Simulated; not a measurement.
Results of a calculation; reference values are marked as such.
Task: U90+, configuration [He] (the NIST ground configuration). Code: a radial shooting solver on a logarithmic mesh with Libxc functionals. Model: scalar-relativistic Kohn-Sham, r2SCAN, spin-polarised, spherical densities, finite nucleus; meta-GGA in the generalised Kohn-Sham scheme; Fermi nuclear charge, rms radius 5.8571 fm. Some entries of the table are withheld. Estimate them.

| orbital | occ. | eigenvalue (hartree) | <1/r> (bohr^-1) | r(max) (bohr) |
|---|---|---|---|---|
| 1s | 2 | (1) | 123.0 | 0.008110 |
| 2s | 0 | (2) | 30.44 | (3) |
| 2p | 0 | -1080.138 | 25.47 | 0.03930 |

Result: 
(1) 1s eigenvalue (hartree): -4760.996
(2) 2s eigenvalue (hartree): -1206.557
(3) 2s r(max) (bohr): 0.04681

Run time: the calculation behind this took 0.04 s (wall time) on one thread (processor not recorded).
